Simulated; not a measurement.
Neutral plutonium, configuration [Hg] 5f6 6p5.75 7s2 6d0.25 (fractional occupations, a model configuration).

All-electron calculation, Dirac Kohn-Sham, PBE, spin-unpolarised, spherical densities, point nucleus; open shells fill j = l - 1/2 first. Program: a radial shooting solver on a logarithmic mesh with Libxc functionals.

Energy parts (eV):
part                       energy
total                  -807959.76
kinetic                1004119.74
electron-nucleus      -2099034.82
Hartree                 300520.46
exchange-correlation    -13565.15

Orbitals (lengths in bohr, moments of r in powers of bohr; <r^-3> diverges for s and p1/2):
orbital,occ.,eigenvalue (eV),<r^4>,<r^-3>,<1/r>
1s1/2,2,-122102.7,1.739e-07,-,128.1
2s1/2,2,-22987.83,0.00002336,-,32.51
2p1/2,2,-22173.61,0.00001330,-,32.37
2p3/2,4,-17908.52,0.00002606,38220,23.36
3s1/2,2,-5840.934,0.0008303,-,11.79
3p1/2,2,-5472.391,0.0007024,-,11.67
3p3/2,4,-4483.971,0.001146,9568,9.287
3d3/2,4,-3908.523,0.0007213,1707,9.191
3d5/2,6,-3710.591,0.0008287,1297,8.722
4s1/2,2,-1505.383,0.01667,-,5.052
4p1/2,2,-1338.561,0.01691,-,4.934
4p3/2,4,-1078.070,0.02631,2554,4.116
4d3/2,4,-814.9169,0.02726,429.4,3.938
4d5/2,6,-767.3828,0.03076,317.2,3.773
4f5/2,6,-421.1903,0.03160,79.36,3.515
4f7/2,8,-408.5729,0.03350,74.07,3.453
5s1/2,2,-335.5134,0.2937,-,2.254
5p1/2,2,-269.8265,0.3504,-,2.140
5p3/2,4,-206.6623,0.5516,616.4,1.834
5d3/2,4,-111.0030,0.9214,86.28,1.611
5d5/2,6,-101.6322,1.056,62.73,1.548
5f5/2,6,-2.5879,19.99,6.735,0.9740
5f7/2,0,-1.5872,29.72,5.985,0.9369
6s1/2,2,-48.9810,7.352,-,0.9406
6p1/2,2,-30.1366,12.36,-,0.8278
6p3/2,3.75,-20.2799,23.31,90.43,0.6952
6d3/2,0.25,-1.7569,449.3,4.186,0.3879
6d5/2,0,-1.3361,672.4,2.648,0.3551
7s1/2,2,-3.9813,571.1,-,0.3060

The highest occupied level is 6d3/2 at -1.757 eV. The density falls to 0.001 e/bohr^3 at r = 5.26 bohr. Summed over all electrons, <r^2> = 99.27 bohr^2, which gives a Langevin (diamagnetic) susceptibility term of -78.6 x 10^-6 cm^3/mol.

Timing: the run behind this needed 0.32 s of wall time on one thread (processor not recorded).
